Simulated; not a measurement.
Species: Mt V. Configuration: [Rn] 5f14 6d5.

Calculated with a radial shooting solver on a logarithmic mesh with Libxc functionals: scalar-relativistic Kohn-Sham, PBE, spin-polarised, spherical densities, finite nucleus; open shells are filled with parallel spins first (spin-orbit coupling, left out, can overturn this in heavy ions); Fermi nuclear charge, rms radius 6.02 fm (estimated from 0.836 A^(1/3) + 0.57 fm).

Energy parts (hartree):
part                        energy
total                  -43585.8145
kinetic                 56373.8497
electron-nucleus      -114815.3205
Hartree                 15502.0747
exchange-correlation     -646.4183

Orbitals (lengths in bohr, moments of r in powers of bohr; <r^-3> diverges for s and p1/2; r(max) is where P^2 peaks; r(90%) holds 90 % of the orbital's charge):
orbital  occ.  eigenvalue (hartree)  <r^-3>  r(90%)    r(max)   <1/r>
1s down     1             -6560.291       -  0.0196  0.005670   174.5
1s up       1             -6560.291       -  0.0196  0.005670   174.5
2s up       1             -1318.841       -  0.0685   0.03618   41.22
2s down     1             -1318.835       -  0.0685   0.03618   41.22
2p up       3             -1010.560  101800  0.0708   0.03305   30.22
2p down     3             -1010.553  101800  0.0708   0.03305   30.22
3s up       1             -351.7498       -   0.167    0.1043   14.79
3s down     1             -351.7474       -   0.167    0.1043   14.79
3p up       3             -269.1413   26480   0.182    0.1119   11.81
3p down     3             -269.1389   26480   0.182    0.1119   11.81
3d up       5             -215.9550    2420   0.173   0.09254   10.68
3d down     5             -215.9505    2420   0.173   0.09254   10.68
4s up       1             -99.86067       -   0.344    0.2311   6.478
4s down     1             -99.85532       -   0.344    0.2311   6.478
4p up       3             -73.09508    7588   0.386    0.2564   5.346
4p down     3             -73.09038    7588   0.386    0.2564   5.346
4d up       5             -52.83908   651.5   0.408    0.2590   4.793
4d down     5             -52.83340   651.5   0.408    0.2590   4.793
4f up       7             -33.59864   152.6   0.402    0.2189   4.439
4f down     7             -33.59320   152.6   0.402    0.2189   4.440
5s up       1             -26.21196       -   0.673    0.4625   3.054
5s down     1             -26.19885       -   0.673    0.4625   3.053
5p up       3             -17.38777    2114   0.780    0.5265   2.522
5p down     3             -17.37656    2113   0.780    0.5266   2.522
5d up       5             -10.12269   158.2   0.902    0.5806   2.145
5d down     5             -10.11181   158.2   0.901    0.5808   2.146
6s up       1              -5.75189       -    1.41    0.9325   1.356
6s down     1              -5.69586       -    1.40    0.9291   1.368
6p up       3              -3.49589   390.7    1.77     1.134   1.047
5f up       7              -3.46493   25.24    1.18    0.6540   1.678
5f down     7              -3.43967   25.52    1.17    0.6536   1.688
6p down     3              -3.38937   405.6    1.76     1.124   1.061
6d up       5              -1.75448   18.50    2.47     1.475  0.7478
6d down     0              -1.61416   18.81    2.50     1.460  0.7491

The highest occupied level is 6d up at -47.742 eV. The spin density at the nucleus is -216.8 e/bohr^3 (1s -1.1, 2s -14.1, 3s 5.1, 4s 8.8, 5s 1.1, 6s -216.6). For comparison, the ionisation energy in NIST's Atomic Spectra Database is 50 eV (theoretical). In exact Kohn-Sham theory the highest level is minus the ionisation energy, but local and semilocal functionals leave it too shallow, through self-interaction and a potential that decays too fast; potentials with the right tail come closer. The density falls to 0.001 e/bohr^3 at r = 3.39 bohr. Spin moment in Bohr magnetons: 5. The electron density at the nucleus is 3.075e+07 e/bohr^3 (large components only).

Cost: the calculation behind this needed 0.5 s (wall time) on one thread (processor not recorded).
